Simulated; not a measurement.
Dispersion coefficients C6 (hartree bohr^6) between ground-configuration atoms and ions, from the Casimir-Polder integral (3/pi) of alpha_A(iw) alpha_B(iw). Method: scalar-relativistic Kohn-Sham, LB94 model potential, spin-unpolarised, spherical densities, finite nucleus; Fermi nuclear charge, rms radius of each element as measured or else 0.836 A^(1/3) + 0.57 fm; computed with a radial shooting solver on a logarithmic mesh with Libxc functionals. Response by self-consistent Sternheimer equations with the Hartree and adiabatic LDA kernel, the relativistic mass of each level held fixed and spin-orbit coupling left out. For heavy and open-shell atoms this level of theory can miss by tens of per cent.

\begin{tabular}{lrrrrr}
C6 & Re & Es & Fe & As & Pd3+ \\ \hline
Re & 520.5 &  &  &  &  \\
Es & 727.3 & 1049 &  &  &  \\
Fe & 418.6 & 597.8 & 342.5 &  &  \\
As & 357.2 & 494.2 & 285.7 & 246.3 &  \\
Pd3+ & 85.36 & 110.1 & 63.34 & 59.08 & 20.27 \\
\end{tabular}

Static polarisabilities (bohr^3): Re ([Xe] 4f14 5d5 6s2) 47.42, Es ([Rn] 5f11 7s2) 83.07, Fe ([Ar] 3d6 4s2) 43.71, As ([Ar] 3d10 4s2 4p3) 30.23, Pd3+ ([Kr] 4d7) 4.403. The combination rule 2 Ca Cb / ((alpha_b/alpha_a) Ca + (alpha_a/alpha_b) Cb) gives 357.0 for Re-As, against 357.2 from the integral.

Run times: 5 timed runs behind this needed 0.32 to 0.95 s of wall time each (median 0.4 s), on one thread (processor not recorded).
